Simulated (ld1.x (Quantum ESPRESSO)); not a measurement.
## Pseudopotential generation for chromium: ultrasoft, PBE, scalar-relativistic.

```json
{
  "Element": "chromium (Cr)",
  "Generator": "ld1.x (Quantum ESPRESSO) 7.5",
  "Type": "ultrasoft",
  "Functional": "PBE",
  "Relativity": "scalar-relativistic",
  "Frozen core": "[Ne]",
  "Valence charge": "14",
  "Reference configuration": "3s2 3p6 3d5 4s1 4p0",
  "Partial waves": "3s (bound): rcut 1.35, rcutus 1.80 bohr; 4s (bound): rcut 1.35, rcutus 1.80 bohr; 3p (bound): rcut 1.35, rcutus 1.65 bohr; 4p (bound, empty): rcut 1.35, rcutus 1.65 bohr; 3d (bound): rcut 1.75, rcutus 2.20 bohr; 3d channel at 3.5 Ry: rcut 1.75, rcutus 2.20 bohr",
  "Local potential": "all-electron potential smoothed inside 2.00 bohr (lloc = -2)",
  "Core correction": "a·sin(br)/r model core, default radius (core density twice the valence density)",
  "Augmentation charge": "PSQ, inside the norm-conserving radii"
}
```

Task: Estimate the cutoffs (Ry, on a coarse ladder) from which the occupation-weighted sum of valence levels, in a spherical-Bessel basis at the reference potential, stays within 10 and 1 mRy of its value at 400 Ry.

Result: 30 Ry and 55 Ry.

Task: What does a ghost test show?

Result: No extra level below or beside the all-electron valence levels (s, p, d, f tested).

Task: Is the overlap operator S = 1 + Σ q|β⟩⟨β| positive definite (Bessel basis up to 400 Ry)?

Result: Yes: its lowest eigenvalue is 0.09 (s channel).

Test run stopped at test 2 of 7 (negative rho), 1 before it not solved. Not counted: 3s2 3p6 3d5 4s0 4p0 (solver errors, printed error -1937 eV).

Run time: the run behind this took 3.6 s on one thread (processor not recorded).
